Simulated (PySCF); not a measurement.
The numbers below are computed, except where a source is named.
**CH10NOSi3**

The system: CH10NOSi3, a small molecule (built as: Si site whose three back bonds go to SiH3, OSiH3, CH3; end group NH); neutral, doublet. The structure, one conformer, was relaxed in the gas phase by PBE0-D3(BJ)/def2-SVP. No frequency run checks that it is a minimum.

SMILES: C[Si]([NH])([SiH3])O[SiH3]

Coordinates in Å:
```
Si1    -0.112    0.203   -0.439
Si2     1.815   -1.149   -0.623
O3     -0.418    0.475    1.172
Si4    -1.261   -0.315    2.372
C5      0.096    1.862   -1.273
N6     -1.383   -0.823   -1.054
H7      2.999   -0.417   -0.073
H8      1.642   -2.424    0.137
H9      2.088   -1.475   -2.059
H10    -0.904   -1.766    2.400
H11    -2.732   -0.168    2.176
H12    -0.873    0.309    3.669
H13     0.358    1.749   -2.336
H14    -0.835    2.446   -1.198
H15     0.896    2.430   -0.775
H16    -1.387   -0.948   -2.073
```

EPR values by unrestricted B3LYP, IGLO-III on C N O Si, pcH-1 on H.

(1) Predict g and the largest hyperfine couplings. Where does the spin sit?

(2) How do the isotropic couplings move with BHandHLYP?

## Answers

(1) g = 2.0022, 2.0038, 2.0094. The spin sits on N6 (93 %, bonded to 1 Si + 1 H) by Mulliken populations.
| atom | isotope | isotropic (MHz) | dipolar, principal values (MHz) |
| --- | --- | --- | --- |
| N6 | 14N | 24.9 | -38.7, -38.0, 76.6 |
| H16 | 1H | -52.6 | -47.4, -7.9, 55.3 |
| Si2 | 29Si | -77.2 | -20.4, 9.5, 10.9 |
| Si1 | 29Si | 44.9 | -3.0, -0.9, 3.9 |
| H7 | 1H | 39.1 | -1.9, -0.3, 2.2 |
| C5 | 13C | 29.9 | -3.7, -3.4, 7.2 |

(2) N6 24.9 to 34.5 MHz, H16 -52.6 to -63.3 MHz, Si2 -77.2 to -66.0 MHz, Si1 44.9 to 53.6 MHz.

Of two timed runs behind this (inputs of 16 atoms), the shorter needed 2.1 min of wall time and the longer 2.3 min, on one thread of Arm Neoverse V2. The hosts were shared, so the times are rough.
